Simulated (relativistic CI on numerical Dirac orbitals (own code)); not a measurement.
Sensitivity of the levels of Mt⁹⁶⁺ to α and to the nuclear radius

Computed by Dirac-Coulomb-Breit CI, separate exchange-only KLI orbitals for each configuration, derivatives by finite differences, unscaled Slater integrals, QED left out (own radial code, finite nucleus).

Configuration list (outside the closed core [Ne]): 3s²3p, 3s²3d, 3s3p², 3p³, 3s3p3d, 3p3d², 3s3d², 3p²3d. Levels of other configurations are missing.

With x = (α/α₀)² − 1 an excitation energy changes as ω = ω₀ + qx; K = 2q/ω₀ is the relative enhancement. Terms are leading LS components, so labels can repeat. The field-shift factor is F = δν/δ⟨r²⟩ for the transition from the lowest level.

Lowest level 3s²3p ²P°1/2.

```tsv
Level	ω₀ (cm⁻¹)	q (cm⁻¹)	F (GHz/fm²)
3s3p² ⁴P1/2	2725485	670800	-215000
3s²3p ²P°3/2	20949609	3.568e+07	-56500
3s3p² ⁴P3/2	23210478	3.619e+07	-263000
3s3p² ²D5/2	23467907	3.621e+07	-268000
3s²3d ²D3/2	23605997	3.608e+07	-179000
3s3p² ²P1/2	23879171	3.625e+07	-269000
3s²3d ²D3/2	24244068	3.617e+07	-152000
3s3p3d ⁴F°3/2	25995639	3.642e+07	-276000
3s3p3d ²F°5/2	26268263	3.646e+07	-268000
3p³ ²P°3/2	26380520	3.673e+07	-387000
3s3p3d ⁴D°1/2	26684192	3.664e+07	-268000
3s3p3d ²P°3/2	26936159	3.684e+07	-353000
3s²3d ²D5/2	27863889	4.017e+07	-55500
```

At this charge energies of transitions that change n are usually good to better than 1 %, and those within a shell (Δn = 0) to a few per cent.

(1) Which transition from the lowest level has the largest |K|?

Answers

(1) 3s²3p ²P°3/2 at 20949609 cm⁻¹, K = 3.41.
